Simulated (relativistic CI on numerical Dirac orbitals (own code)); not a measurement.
Hs75+: q coefficients and field-shift factors

Method of calculation: Dirac-Coulomb-Breit CI, orbitals from a KLI potential per configuration, derivatives by finite differences, unscaled Slater integrals, QED left out (own radial code, finite nucleus).

Configurations in the expansion (outside the closed core [Ar] 3d10): 4s²4p³, 4s²4p²4d, 4s4p⁴, 4s²4p4d², 4s²4p²4f, 4p⁵, 4s4p³4d, 4s²4p4f². Levels of other configurations are missing.

With x = (α/α₀)² − 1 an excitation energy changes as ω = ω₀ + qx; K = 2q/ω₀ is the relative enhancement. Terms are leading LS components, so labels can repeat. The field-shift factor is F = δν/δ⟨r²⟩ for the transition from the lowest level.

Lowest level 4s²4p³ ²P°3/2.

```
          Level  ω₀ (cm⁻¹)   q (cm⁻¹)      K  F (GHz/fm²)
 4s²4p²4d ²D3/2    2306574     197900  0.172          364
 4s²4p²4d ²D5/2    3562544  1.423e+06  0.799          582
4s²4p²4f ²F°5/2    5991371  2.101e+06  0.701         -144
  4s²4p³ ⁴S°3/2    6082190   1.02e+07   3.35       -15100
  4s²4p³ ²D°5/2    6162086  9.511e+06   3.09       -14100
  4s²4p³ ²P°1/2    6249321  1.019e+07   3.26       -15100
4s²4p²4f ²F°7/2    6398368  1.784e+06  0.558         1010
    4s4p⁴ ⁴P5/2    7769034  1.065e+07   2.74       -74600
    4s4p⁴ ²S1/2    7992490  1.064e+07   2.66       -72300
    4s4p⁴ ²P3/2    8002076   1.06e+07   2.65       -68300
 4s²4p²4d ⁴F5/2    8374984  1.039e+07   2.48       -14900
 4s²4p²4d ⁴D1/2    8389998   1.04e+07   2.48       -15000
 4s²4p²4d ⁴F3/2    8392658   1.04e+07   2.48       -15900
```

At this charge energies of transitions that change n are usually good to better than 1 %, and those within a shell (Δn = 0) to a few per cent.
